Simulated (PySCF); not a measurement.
Field gradients from PBE0/pcSseg-1 densities (PySCF, non-relativistic) at GFN2-xTB geometries, isolated species, one conformer each; χzz is the principal value of largest magnitude, with Q(35Cl) = −0.0817 b, Q(14N) = 0.02044 b, Q(17O) = −0.0256 b. GFN2-xTB bond lengths can be off by several hundredths of an ångström, more for odd bonds, and the gradients follow them. These gradients aren't converged with respect to the basis.

**Question.** These 35Cl couplings (χzz in MHz, η) are listed in rising order: (-77.50, 0.02); (-73.19, 0.09); (-67.83, 0.09); (-64.55, 0.02); (-46.51, 0.03); (-42.30, 0.00). Assign them to: the silicon-bound chlorine of `C=C(C)[Si]([SiH3])([SiH3])[SiH2]Cl`; the vinyl chlorine of `CC#C[SiH2]C/C=C/Cl`; the alkyl chlorine of `C[C@@H](Cl)C[SiH]1[SiH2][SiH2][SiH2]1`; the alkyl chlorine of `C[C@H](CCl)C(=O)[O-]`; the aryl chlorine of `Cn1cncc1Cl`; the silicon-bound chlorine of `C=CC[SiH2][Si]([SiH3])([SiH3])Cl`.

**Answer.** -77.50 MHz, η 0.02: the aryl chlorine of `Cn1cncc1Cl`; -73.19 MHz, η 0.09: the vinyl chlorine of `CC#C[SiH2]C/C=C/Cl`; -67.83 MHz, η 0.09: the alkyl chlorine of `C[C@@H](Cl)C[SiH]1[SiH2][SiH2][SiH2]1`; -64.55 MHz, η 0.02: the alkyl chlorine of `C[C@H](CCl)C(=O)[O-]`; -46.51 MHz, η 0.03: the silicon-bound chlorine of `C=CC[SiH2][Si]([SiH3])([SiH3])Cl`; -42.30 MHz, η 0.00: the silicon-bound chlorine of `C=C(C)[Si]([SiH3])([SiH3])[SiH2]Cl`.

**Question.** Rank these 14N sites by the size of the quadrupole coupling, smallest first.
A. The nitrogen bonded to 2 Si of `C=C[SiH](C=C)[N-][SiH3]`
B. The amide nitrogen of `CCC(=O)N(CC)CC`
C. The pyrrole-type nitrogen of `F/C(=P/n1cccc1)C(F)(F)F`
D. N2 (pyrrole-type nitrogen) in `[CH3:1][n:2]1[cH:3][n:4][cH:5][c:6]1[Cl:7]`
E. The tertiary amine nitrogen of `CN(C)C[P-]C(C)(C)C`

**Answer.** A (1.768 MHz), C (2.726 MHz), D (3.073 MHz), B (4.886 MHz), E (5.815 MHz).

**Question.** These 17O couplings (χzz in MHz, η) are listed in rising order: (-10.59, 0.45); (-6.792, 0.11); (7.973, 0.35); (9.589, 0.04); (12.41, 0.51). Assign them to: O6 (carboxylate oxygen) in `[CH3:1][C@H:2]([CH2:3][Cl:4])[C:5](=[O:6])[O-:7]`; the ketone oxygen of `CN(C)P1CCC(=O)CC1`; O5 (silyl ether oxygen) in `[N:1]#[C:2][C@@H:3]1[CH2:4][O:5][SiH2:6][O:7][C@H:8]1[C:9]#[N:10]`; the siloxane oxygen of `CCCC[Si@H](Cl)O[SiH3]`; the amide oxygen of `CCC(=O)N(CC)CC`.

**Answer.** -10.59 MHz, η 0.45: O5 (silyl ether oxygen) in `[N:1]#[C:2][C@@H:3]1[CH2:4][O:5][SiH2:6][O:7][C@H:8]1[C:9]#[N:10]`; -6.792 MHz, η 0.11: the siloxane oxygen of `CCCC[Si@H](Cl)O[SiH3]`; 7.973 MHz, η 0.35: O6 (carboxylate oxygen) in `[CH3:1][C@H:2]([CH2:3][Cl:4])[C:5](=[O:6])[O-:7]`; 9.589 MHz, η 0.04: the amide oxygen of `CCC(=O)N(CC)CC`; 12.41 MHz, η 0.51: the ketone oxygen of `CN(C)P1CCC(=O)CC1`.

All sites together:

```tsv
nucleus	site	Vzz (au)	η	χzz (MHz)
35Cl	the silicon-bound chlorine of C=C(C)[Si]([SiH3])([SiH3])[SiH2]Cl	2.203	0.00	-42.30
35Cl	the vinyl chlorine of CC#C[SiH2]C/C=C/Cl	3.813	0.09	-73.19
35Cl	the alkyl chlorine of C[C@@H](Cl)C[SiH]1[SiH2][SiH2][SiH2]1	3.534	0.09	-67.83
35Cl	the alkyl chlorine of C[C@H](CCl)C(=O)[O-]	3.362	0.02	-64.55
35Cl	the aryl chlorine of Cn1cncc1Cl	4.037	0.02	-77.50
35Cl	the silicon-bound chlorine of C=CC[SiH2][Si]([SiH3])([SiH3])Cl	2.423	0.03	-46.51
14N	the amide nitrogen of CCC(=O)N(CC)CC	-1.017	0.09	-4.886
14N	the tertiary amine nitrogen of CN(C)C[P-]C(C)(C)C	-1.211	0.13	-5.815
14N	the nitrogen bonded to 2 Si of C=C[SiH](C=C)[N-][SiH3]	0.368	0.37	1.768
14N	N2 (pyrrole-type nitrogen) in [CH3:1][n:2]1[cH:3][n:4][cH:5][c:6]1[Cl:7]	-0.640	0.26	-3.073
14N	the pyrrole-type nitrogen of F/C(=P/n1cccc1)C(F)(F)F	-0.568	0.07	-2.726
17O	O6 (carboxylate oxygen) in [CH3:1][C@H:2]([CH2:3][Cl:4])[C:5](=[O:6])[O-:7]	-1.326	0.35	7.973
17O	the ketone oxygen of CN(C)P1CCC(=O)CC1	-2.063	0.51	12.41
17O	O5 (silyl ether oxygen) in [N:1]#[C:2][C@@H:3]1[CH2:4][O:5][SiH2:6][O:7][C@H:8]1[C:9]#[N:10]	1.760	0.45	-10.59
17O	the siloxane oxygen of CCCC[Si@H](Cl)O[SiH3]	1.129	0.11	-6.792
17O	the amide oxygen of CCC(=O)N(CC)CC	-1.594	0.04	9.589
```

Timing: 13 timed runs behind this (PBE0/pcSseg-1 NMR shielding; inputs of 12 to 26 atoms) took 14 s to 2.1 min of wall time each (median 41 s), on one thread of various AMD EPYC, Arm Neoverse and Intel Xeon processors (where recorded). Some hosts were shared with other jobs.
